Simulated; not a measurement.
Results of a calculation; reference values are marked as such.
Species: the radon ion Rn17+. Configuration: [Xe] 4f14 5d1. Code: a radial shooting solver on a logarithmic mesh with Libxc functionals. Model: non-relativistic Kohn-Sham, PBE, spin-polarised, spherical densities, point nucleus; open shells are filled with parallel spins first (spin-orbit coupling, left out, can overturn this in heavy ions); relativity is left out, which matters for an element this heavy.

X-ray form factor f0, the Fourier transform of the density (f0(0) = 69):

| sin(theta)/lambda (1/angstrom) | f0 (electrons) |
|---|---|
| 0.05 | 68.753 |
| 0.1 | 68.024 |
| 0.15 | 66.844 |
| 0.2 | 65.266 |
| 0.25 | 63.355 |
| 0.3 | 61.183 |
| 0.4 | 56.360 |
| 0.5 | 51.347 |
| 0.6 | 46.543 |
| 0.8 | 38.259 |
| 1 | 31.744 |
| 1.25 | 25.430 |
| 1.5 | 20.744 |
| 2 | 15.312 |

The calculation behind this needed 0.23 s on one thread (processor not recorded).
